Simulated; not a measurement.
Ideal-gas functions of `C=N[SiH2]S` at 298.15 K and 1 bar, from a frequency run at PBE0-D4/def2-TZVP.

Molar mass 91.21 g/mol, point group C1 (symmetry number 1), electronic degeneracy 1, moments of inertia 42.263, 221.372, 243.159 u Å². Harmonic wavenumbers (cm⁻¹, unscaled): 89, 144, 234, 258, 502, 521, 571, 712, 740, 796, 879, 938, 1126, 1219, 1519, 1762, 2195, 2246, 2708, 2974, 3071.

Use S(trans) = R[1.5 ln M + 2.5 ln T − 1.1517]; rotational temperatures θ = 24.2544 K / I; S(rot) = R[ln(√π/σ · √(T³/θAθBθC)) + 1.5]; for each mode x = 1.438777 ν̃/T, S = R[x/(eˣ − 1) − ln(1 − e⁻ˣ)] and H = RT x/(eˣ − 1); 1 cm⁻¹ = 0.0119627 kJ/mol; R = 8.31446 J/(mol·K).

By hand: the entropy, in J/(mol·K).

Translation 165.1. Rotation: θ = 0.5739, 0.1096, 0.0997 K, giving 109.4. Vibration, mode by mode: 15.41, 11.51, 7.73, 7.01, 2.73, 2.54, 2.10, 1.22, 1.10, 0.88, 0.64, 0.50, 0.23, 0.16, 0.05, 0.02, 0.00, 0.00, 0.00, 0.00, 0.00, in all 53.8. Electronic 0.0. Sum 328.3 J/(mol·K).

By hand: H − E and G − E in kJ/mol, counted from the electronic energy.

Zero-point energy ½ × 25204 × 0.0119627 = 150.8; thermal vibration 9.0; translation, rotation and pV give 4 RT = 9.9. H − E = 169.7 kJ/mol, and G − E = 169.7 − 298.15 × 328.3/1000 = 71.8 kJ/mol.

Vibration gives 16 % of the entropy, 26.9 J/(mol·K) of it from the modes under 150 cm⁻¹: soft modes count most, and the harmonic formula is weakest for them. The sum counts one conformer and one mirror image; others add a mixing term.

Wall-clock times of runs on this molecule (9 atoms): PBE0-D4/def2-TZVP relaxation, 29 s; PBE0-D4/def2-TZVP vibrational analysis, 1.8 min. They ran on 2 threads of Intel Xeon Platinum 8488C. The hosts were shared, and the program was a development build.
